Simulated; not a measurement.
Values are calculated unless marked as measured or tabulated.
Kinetic energies: the exact non-interacting value of the Kohn-Sham orbitals and orbital-free approximations, in hartree. Species: Ba [Xe] 6s2; C3+ [He] 2s1; Am [Rn] 5f7 7s2; Tc [Kr] 4d5 5s2; Rf2+ [Rn] 5f14 7s2. Code: a radial shooting solver on a logarithmic mesh with Libxc functionals. Model: non-relativistic Kohn-Sham, exchange-only B88, spin-polarised, spherical densities, point nucleus. Every spin shell is full or empty, so the densities are truly spherical. Functionals are evaluated on that one density, not self-consistently.

functional,Ba,C3+,Am,Tc,Rf2+
exact,7883.56,34.7122,27696.1,4204.84,34336.1
Thomas-Fermi,7477.2,31.259,26491,3972.2,32884
von Weizsacker,3157.2,32.809,9252.4,1837.5,11124
TF + vW,10634,64.068,35743,5809.7,44008
TF + vW/9,7828.0,34.904,27519,4176.4,34120
TF + vW/5,8108.7,37.821,28341,4339.7,35109
LC94,7886.2,34.837,27708,4208.1,34350
Pearson,7811.2,33.341,27482,4164.5,34077
PG1,9016.3,51.563,30914,4878.9,38188
Ernzerhof,7848.4,35.873,27571,4189.2,34182

Cost: 5 timed runs behind this took 0.08 to 0.39 s of wall time each (median 0.27 s), on one thread (processor not recorded).
